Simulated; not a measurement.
C8H19In⁺, that is InEt2(iBu) with one electron fewer. Total charge 1; doublet. Geometry r2SCAN-D4/def2-SVP, that of the neutral singlet; atoms count from 1.

```xyz
28

In   -0.028    0.143   -0.758
C    -1.595   -0.657   -2.079
C    -1.295   -0.456   -3.567
H    -2.539   -0.150   -1.809
H    -1.738   -1.727   -1.849
H    -2.108   -0.838   -4.212
H    -1.161    0.609   -3.823
H    -0.375   -0.980   -3.881
C     0.391    2.301   -0.803
C     1.609    2.746    0.002
H    -0.526    2.803   -0.442
H     0.484    2.598   -1.864
H     1.760    3.841   -0.036
H     1.521    2.473    1.067
H     2.540    2.282   -0.366
C     1.136   -1.191    0.563
C     0.483   -1.362    1.940
C    -0.921   -1.957    1.827
C     0.452   -0.046    2.716
H     2.157   -0.783    0.670
H     1.228   -2.169    0.058
H     1.093   -2.076    2.532
H    -1.603   -1.262    1.297
H    -1.364   -2.154    2.817
H    -0.917   -2.902    1.261
H    -0.176    0.704    2.195
H     1.460    0.386    2.816
H     0.034   -0.177    3.727
```

In the def2 sets In takes a core potential; there is no spin–orbit coupling.

(1) Estimate the Mulliken populations from the PBE0/def2-TZVP orbitals of the program.

(2) Where does the spin sit?

(3) And the Mayer bond orders between bonded heavy atoms (over 0.3)?

## Answers

(1) 
| atom | charge (e) | spin (α − β) |
| --- | --- | --- |
| In1 | 0.64 | 0.10 |
| C2 | -0.32 | 0.43 |
| C3 | -0.41 | 0.00 |
| H4 | 0.18 | 0.00 |
| H5 | 0.20 | 0.01 |
| H6 | 0.20 | 0.04 |
| H7 | 0.16 | 0.01 |
| H8 | 0.16 | 0.00 |
| C9 | -0.35 | 0.39 |
| C10 | -0.38 | 0.01 |
| H11 | 0.18 | 0.00 |
| H12 | 0.18 | 0.00 |
| H13 | 0.20 | 0.05 |
| H14 | 0.16 | 0.00 |
| H15 | 0.16 | 0.00 |
| C16 | -0.43 | -0.06 |
| C17 | -0.02 | 0.00 |
| C18 | -0.38 | 0.00 |
| C19 | -0.40 | 0.00 |
| H20 | 0.17 | 0.01 |
| H21 | 0.17 | 0.00 |
| H22 | 0.13 | 0.00 |
| H23 | 0.09 | 0.00 |
| H24 | 0.16 | 0.00 |
| H25 | 0.15 | 0.00 |
| H26 | 0.10 | 0.00 |
| H27 | 0.15 | 0.00 |
| H28 | 0.16 | 0.00 |
Mulliken values and Mayer orders depend strongly on the basis.

(2) Summed by element: In 0.10, C 0.77, H 0.13, of 1 unpaired in all. Largest on single atoms: C2 0.43, C9 0.39, In1 0.10.

(3) In1–C2 0.66 (2.20 Å); In1–C9 0.68 (2.20 Å); In1–C16 0.89 (2.21 Å); C2–C3 1.04 (1.53 Å); C9–C10 1.05 (1.53 Å); C16–C17 0.98 (1.53 Å); C17–C18 0.99 (1.53 Å); C17–C19 0.98 (1.53 Å).
